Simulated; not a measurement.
RuCp(CO)2(PH2) (C₇H₇O₂PRu): single points at one geometry.

```yaml
crystal:
  periodic: [false, false, false]
  atoms:
    - {symbol: Ru, position_ang: [0.071306, 0.222780, -0.442800]}
    - {symbol: C, position_ang: [0.721833, -0.875362, 1.445780]}
    - {symbol: C, position_ang: [-0.711389, -0.900095, 1.407720]}
    - {symbol: C, position_ang: [-1.188648, 0.446262, 1.460544]}
    - {symbol: C, position_ang: [-0.038090, 1.317894, 1.550093]}
    - {symbol: C, position_ang: [1.136669, 0.504725, 1.549050]}
    - {symbol: H, position_ang: [1.382411, -1.750249, 1.435714]}
    - {symbol: H, position_ang: [-1.336530, -1.797377, 1.319756]}
    - {symbol: H, position_ang: [-2.239205, 0.758994, 1.454470]}
    - {symbol: H, position_ang: [-0.064439, 2.411690, 1.624822]}
    - {symbol: H, position_ang: [2.170517, 0.863159, 1.620487]}
    - {symbol: C, position_ang: [1.506898, -0.037608, -1.584680]}
    - {symbol: O, position_ang: [2.426707, -0.201584, -2.281201]}
    - {symbol: C, position_ang: [-0.615499, 1.532760, -1.568704]}
    - {symbol: O, position_ang: [-1.046367, 2.373159, -2.251196]}
    - {symbol: P, position_ang: [-1.149746, -1.432296, -1.756947]}
    - {symbol: H, position_ang: [-0.899859, -0.986300, -3.108269]}
    - {symbol: H, position_ang: [-0.126560, -2.450552, -1.874651]}
basis:
  gaussian: {orbitals: STO-3G}
hamiltonian: {xc: hf}
scf: {omitted_lower_state_checks: [starts]}
output: {orbitals: {seedname: orbitals}}
```

The file start.molden holds the orbitals of an earlier run on this structure, at another level or in another basis.

```sh
$ dft run in.yaml --threads 4 --pin off --events-out ev --progress --plain --max-ram 6963MiB
```

It prints (some lines left out):

```
Functional definition: HF
1193 factors; integrals over basis functions are off by at most 3.9e-4 eV
mean field evaluation 1: about -140082.4090 eV, gradient 4.8e1 eV
mean field evaluation 2: about -140082.8110 eV, gradient 4.8e1 eV
mean field evaluation 4: about -140090.1894 eV, gradient 1.6e1 eV
mean field evaluation 8: about -140091.0073 eV, gradient 1.8e-1 eV
mean field -140091.00308571 eV, -5148.2494063073 hartree, gradient 1.3e-5 eV, S^2 0.000000; 0 other end points of the search recorded, 0 dependent functions left out
reference -140091.00308571 eV, -5148.2494063073 hartree; 62, 62 occupied and 26, 26 virtual orbitals, 1193 factors
Total energy: -140091.00308571 eV, -5148.2494063073 hartree
Checks for a lower state left out: starts
```

Run time 1.7 s (4 threads of AMD EPYC 7R43 on a shared host).

As the first input, with `gaussian: {orbitals: def2-TZVP, initial_orbitals: start.molden}`, `hamiltonian: {xc: r2scan, dispersion: d4}`, `output: {forces: true, orbitals: {seedname: orbitals}}` (abridged; 22 s):

```
Functional definition: r2SCAN
mean field -23340.77017622 eV, -857.7574830339 hartree, gradient 2.2e-5 eV, S^2 0.000000
Total energy: -23340.95245099 eV, -857.7641815080 hartree
Atom 0 force    -0.028569     0.002762    -0.260671 eV/Å
Atom 1 force    -0.034165    -0.009590     0.008848 eV/Å
Atom 2 force     0.049323     0.050380     0.002729 eV/Å
Atom 3 force     0.006280    -0.032780    -0.011940 eV/Å
Atom 4 force     0.032438    -0.033994     0.013329 eV/Å
Atom 5 force    -0.043134     0.029318     0.007264 eV/Å
Atom 6 force    -0.351682     0.470533    -0.012059 eV/Å
Atom 7 force     0.343829     0.488825     0.019093 eV/Å
Atom 8 force     0.562998    -0.165983    -0.015432 eV/Å
Atom 9 force     0.015527    -0.587227    -0.067141 eV/Å
Atom 10 force    -0.556764    -0.190310    -0.065952 eV/Å
Atom 11 force     0.937650    -0.140595    -0.717654 eV/Å
Atom 12 force    -1.169188     0.189059     0.875343 eV/Å
Atom 13 force    -0.396193     0.841301    -0.710223 eV/Å
Atom 14 force     0.528205    -1.055279     0.861292 eV/Å
Atom 15 force     0.467711    -0.009507    -0.342613 eV/Å
Atom 16 force    -0.077844    -0.117190     0.380743 eV/Å
Atom 17 force    -0.286422     0.270279     0.035045 eV/Å
Dipole moment:     0.116833     0.050130     0.868245 e Å
Checks for a lower state left out: starts
```

The first input with `gaussian: {orbitals: def2-TZVP, initial_orbitals: start.molden}`, `hamiltonian: {xc: pbe, dispersion: d4}` (abridged; 13 s):

```
Functional definition: PBE
mean field -23329.51630153 eV, -857.3439107673 hartree, gradient 1.6e-5 eV, S^2 0.000000
Total energy: -23330.20055747 eV, -857.3690567091 hartree
Checks for a lower state left out: starts
```

The first input with `gaussian: {orbitals: def2-TZVP, initial_orbitals: start.molden}`, `hamiltonian: {xc: {name: r2SCAN0}, dispersion: d4}` (abridged; 30 s):

```
Functional definition: r2SCAN0
mean field -23336.90617549 eV, -857.6154836260 hartree, gradient 1.1e-5 eV, S^2 0.000000
Total energy: -23337.12218830 eV, -857.6234219504 hartree
Checks for a lower state left out: starts
```

First input, but with `gaussian: {orbitals: def2-SVP, initial_orbitals: start.molden}`, `hamiltonian: {xc: pbe0, dispersion: d4}` (abridged; 8.5 s):

```
Functional definition: PBE0
mean field -23312.35424035 eV, -856.7132166514 hartree, gradient 1.6e-5 eV, S^2 0.000000
Total energy: -23312.94710209 eV, -856.7350039187 hartree
Checks for a lower state left out: starts
```

The first input with `gaussian: {orbitals: def2-SVP, initial_orbitals: start.molden}`, `correlation: {method: mp2}` and without the key `hamiltonian` (abridged; 7.5 s):

```
Functional definition: HF
mean field -23219.52168968 eV, -853.3016833387 hartree, gradient 2.2e-6 eV, S^2 0.000000
14 core orbitals not correlated: weight in the atoms' cores, before any rotation towards them, 1.000 or more for the frozen orbitals, at most 0.000 for the correlated occupied ones
second order -52.68794176 eV of doubles, -0.00000000 eV of singles
Total energy: -23272.20963144 eV, -855.2379294851 hartree
Checks for a lower state left out: starts
```

First input, but with `gaussian: {orbitals: def2-SVP, initial_orbitals: start.molden}`, `hamiltonian: {xc: pbe, dispersion: d4}` (abridged; 5.5 s):

```
Functional definition: PBE
mean field -23312.87032922 eV, -856.7321825678 hartree, gradient 2.5e-5 eV, S^2 0.000000
Total energy: -23313.55458277 eV, -856.7573284220 hartree
Checks for a lower state left out: starts
```

Geometry: PBE-D4/def2-SVP.

In the def2 sets Ru takes a core potential, while STO-3G treats all electrons; there is no spin–orbit coupling. Correlated methods freeze 14 core orbitals; core or outer-core shells of Ru are correlated, in sets that lack core-valence functions.
